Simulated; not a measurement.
All-electron atom: Ra50+ in [Kr] 4d2. All-electron calculation, scalar-relativistic Kohn-Sham, LDA (Slater exchange, VWN5 correlation), spin-polarised, spherical densities, finite nucleus; open shells are filled with parallel spins first (spin-orbit coupling, left out, can overturn this in heavy ions); Fermi nuclear charge, rms radius 5.7211 fm. Program: a radial shooting solver on a logarithmic mesh with Libxc functionals.

Normalised radial functions P(r) = r R(r), r in bohr:

```
   r/bohr * 4s down, o 4p up, + 4p down (the largest magnitude, 2.16, reaches the edge; | marks zero, & curves that meet)
 0.001308                             &   *
 0.001663                             &    *
 0.002114                             &     *
 0.002688                             |&    *
 0.003417                             |&     *
 0.004309                             |&     *
 0.005477                             | &     *
 0.006963                             |  &   *
 0.008852                             |   &  *
  0.01125                             |    &
  0.01419                             | *    &
  0.01804                            *|        &
  0.02293                        *    |          &
  0.02916                    *        |           &
  0.03706                 *           |          &
  0.04674                  *          |       &
  0.05942                        *    | &
  0.07554                       &     |   *
  0.09603               &             |            *
   0.1221             &               |                *
   0.1552                   &         |         *
   0.1957                       *     |   &
   0.2488        *                    |                  &
   0.3163  *                          |                         &
   0.4021         *                   |                     &
   0.5111                   *         |          &
   0.6446                          *  |   &
   0.8195                             *&
    1.042                             &
```

4s down: eigenvalue -3358.0 eV, 3 radial nodes at r = 0.0167, 0.0685, 0.181 bohr, <r> = 0.314 bohr, 90 % of the charge inside 0.445 bohr. 4p up: eigenvalue -3053.0 eV, 2 radial nodes at r = 0.0636, 0.186 bohr, <r> = 0.327 bohr, 90 % of the charge inside 0.466 bohr. 4p down: eigenvalue -3046.0 eV, 2 radial nodes at r = 0.0636, 0.185 bohr, <r> = 0.327 bohr, 90 % of the charge inside 0.467 bohr.

Time and hardware: the run behind this took 0.2 s of wall time on one thread (processor not recorded).
